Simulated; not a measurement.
Reactions of C₂H₂BF (`BC#CF`).

Gas-phase electronic energies from the program, PBE0-D4/def2-TZVP geometries. CBS: MP2 limit from def2 TZ/QZ plus the TZ coupled-cluster correction, frozen cores. This one scheme is used for every species. Functionals use def2-TZVPP. Elements past krypton have def2 core potentials. For Se, Te outer-core shells are correlated without core-valence functions, which leaves a few kJ/mol of doubt a bond. Scalar relativity is left out up to krypton. Each species was taken in one conformer, which may not be the lowest. Close contacts that the SMILES don't draw, and that count in the energies: O···B 1.66 Å in `BC(O)O`; B···O 1.72 Å in `BOC(B)O`.

```csv
reaction,r2SCAN-D4 (eV),B2PLYP (eV),PBE-D4 (eV)
`BC#CF` + H₂ → `BC#C` + H–F,-1.40,-1.54,-1.33
`BC#CF` + H₂Te → `B[TeH]` + `C#CF`,-0.11,-0.13,-0.15
`BC#CF` + H₂Se → `B[SeH]` + `C#CF`,-0.26,-0.29,-0.29
`BC#CF` + H–F → `FC#CF` + BH₃,2.43,2.37,2.35
`BC#CF` + `[BH2][AlH][OH]` → `B[O][AlH][BH2]` + `C#CF`,-0.76,-0.84,-0.72
`BC#CF` + `[AlH2][SH]` → `B[S][AlH2]` + `C#CF`,-0.12,-0.16,-0.15
`BC#CF` + `BC(O)O` → `BOC(B)O` + `C#CF`,-0.50,-0.60,-0.46
`BC#CF` + `CN[SiH2]N` → `BN(C)[SiH2]N` + `C#CF`,-0.77,-0.80,-0.79
```

**Question.** Give the CCSD(T)/CBS values in the same order. (An estimate is asked.)

**Answer.** The program gave: -1.66, -0.23, -0.36, 2.45, -0.84, -0.23, -0.64, -0.87 eV.

Largest T1 diagnostic: 0.015, for `B[TeH]`.

Wall times of runs on species here (2 to 14 atoms): PBE-D4/def2-TZVPP single point (19 runs), 0.1 to 12 s each; PBE0-D4/def2-TZVP vibrational analysis (17 runs), 0.15 s to 1.9 min each. They ran on 2 to 4 threads of various AMD EPYC and Arm Neoverse processors (where recorded). Some hosts were shared, so the times are rough. The program was a development build.
